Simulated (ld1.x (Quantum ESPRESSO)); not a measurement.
**Building the ultrasoft potential for Pr (LDA (PZ), scalar-relativistic).**

| Item | Value |
| --- | --- |
| Element | praseodymium |
| Generator | ld1.x (Quantum ESPRESSO) 7.5 |
| Type | ultrasoft |
| Functional | LDA (PZ) |
| Relativity | scalar-relativistic |
| Frozen core | [Kr] 4d10 |
| Valence charge | 13 |
| Reference configuration | 4f3 5s2 5p6 5d0 6s2 6p0 |
| Partial waves | 5s (bound): rcut 1.95, rcutus 2.35 bohr; 6s (bound): rcut 1.95, rcutus 2.35 bohr; 5p (bound): rcut 3.25, rcutus 3.55 bohr; 6p (bound, empty): rcut 3.25, rcutus 3.55 bohr; 5d (bound, empty): rcut 3.80, rcutus 4.45 bohr; 5d channel at 2 Ry: rcut 3.80, rcutus 4.45 bohr; 4f (bound): rcut 0.80, rcutus 0.90 bohr; 4f channel at 5.05 Ry: rcut 0.80, rcutus 0.90 bohr |
| Local potential | all-electron potential smoothed inside 0.70 bohr (lloc = -1) |
| Core correction | none |
| Augmentation charge | PSQ, inside the norm-conserving radii |

All-electron outer shells of the reference configuration (LDA (PZ), scalar-relativistic, ld1.x):

```csv
shell,level (eV),outermost node (bohr),outermost maximum (bohr)
4p,-214.74,0.32,0.60
4d,-110.40,0.30,0.64
5s,-39.13,0.74,1.35
5p,-21.54,0.79,1.53
6s,-3.59,1.81,3.80
5d,-2.16,0.91,2.30
4f,-1.43,–,0.69
6p,-1.29,2.18,5.13
```

Calculated quality:

| Property | Result |
| --- | --- |
| Ghost test | ghost state, extra bound levels that the all-electron valence spectrum of the same l lacks: d at -107.3 eV (s, p not tested); a true bound ghost makes a file unfit for plane-wave use (spherical-Bessel basis up to 400 Ry, 20 bohr box) |
| Configuration tests | test run stopped at test 1 of 9 (negative rho) |
| Lowest eigenvalue of the overlap operator | -2.35 (p channel); it is negative, so in a basis up to 400 Ry S is not positive definite and the file is unfit for use |
| Density cutoff estimated by the generator | 947 Ry |

Note: ghost state, extra bound levels that the all-electron valence spectrum of the same l lacks: d at -107.3 eV (s, p not tested). A true bound ghost makes a file unfit for plane-wave use. Its overlap operator is not positive definite in a basis up to 400 Ry (lowest eigenvalue s -0.04, p -2.35), so the file is unfit for use: the generalised eigenproblem breaks down once the basis is large enough, and its test numbers describe a broken file.

Generation and tests took about 1.3 s on one core of a shared server CPU.
